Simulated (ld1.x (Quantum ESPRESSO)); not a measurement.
tellurium: PAW pseudisation with PBE, scalar-relativistic reference atom.

Input for ld1.x (Quantum ESPRESSO) 7.5:

```
&input
   title='Te', zed=52., rel=1, dft='PBE', iswitch=3,
   config='[Kr] 4d10 5s2 5p3 5d-2',
   nld=3, rlderiv=2.55, eminld=-4.0, emaxld=5.0, deld=0.02
 /
 &inputp
   pseudotype=3, lpaw=.true., tm=.true., lloc=-1, rcloc=1.85,
   nlcc=.true., new_core_ps=.true., rcore=0.80,
   which_augfun='PSQ', rmatch_augfun_nc=.true.,
   file_pseudopw='Te.UPF', file_wfcaegen='ae.wfc', file_wfcncgen='nc.wfc', file_beta='beta', file_chi='chi', file_wfcusgen='us.wfc'
 /
5
5S  1  0   2.00   0.00  1.25  1.50  0.0
5S  1  0   0.00  -0.55  1.25  1.50  0.0
5P  2  1   3.00   0.00  1.80  2.35  0.0
5P  2  1   0.00   0.75  1.80  2.35  0.0
5D  3  2  -2.00   0.20  1.85  2.20  0.0
 &test
   configts(1)='5s2 5p3'
 /
```

Command:

```bash
ld1.x < Te.in > Te.out
```

Resulting log (shortened: banner, matrices, multipoles, cross overlaps and the repeated all-electron block are left out):

```
[... start of the log left out ...]
     s(3D/3D) =  1.000000  <r> =   0.2968  <r2> =    0.1043  r(max) =   0.2372
     s(4D/4D) =  1.000000  <r> =   0.9704  <r2> =    1.1066  r(max) =   0.8076
     s(5S/5S) =  1.000000  <r> =   2.0317  <r2> =    4.6626  r(max) =   1.7749
     s(5P/5P) =  1.000000  <r> =   2.4821  <r2> =    7.0276  r(max) =   2.1144

     ------------------------ End of All-electron run ------------------------

     --------------------- Generating PAW atomic setup --------------------

      Generating local potential from pseudized AE potential:
      Matching radius rcloc =   1.8500

      Local pseudo, rcloc= 1.866 Estimated cut-off energy=     6.89 Ry

      Computing core charge for nlcc:

       r > 0.81 : true rho core
      Core charge pseudized with two Bessel functions
      Integrated core pseudo-charge :  22.18
      Wfc-us  5S rcutus= 1.490  Estimated cut-off energy=    53.68 Ry
      Wfc-us  5S rcutus= 1.490  Estimated cut-off energy=    19.32 Ry
      Wfc-us  5P rcutus= 2.337  Estimated cut-off energy=    14.04 Ry
      Wfc-us  5P rcutus= 2.337  Estimated cut-off energy=    18.95 Ry
      Wfc-us  5D rcutus= 2.223  Estimated cut-off energy=    21.58 Ry

     Required augmentation: PSQ   radius:    2.350000

     Q pseudized with Bessel functions
     Expected ecutrho=     153.2835 due to l1=  0   l2=  2

 %%%%%%%%%%%%%%%%%%%%%%%%%%%%%%%%%%%%%%%%%%%%%%%%%%%%%%%%%%%%%%%%%%%%%%%%%%%%%%
     Error in routine new_paw_hamiltonian (1):
     negative rho
 %%%%%%%%%%%%%%%%%%%%%%%%%%%%%%%%%%%%%%%%%%%%%%%%%%%%%%%%%%%%%%%%%%%%%%%%%%%%%%

     stopping ...
```

The run stopped because the spherical valence density built from the smooth waves and the augmentation charge turned negative at some radius.

The run took about 0.13 s on one core of a shared server CPU.
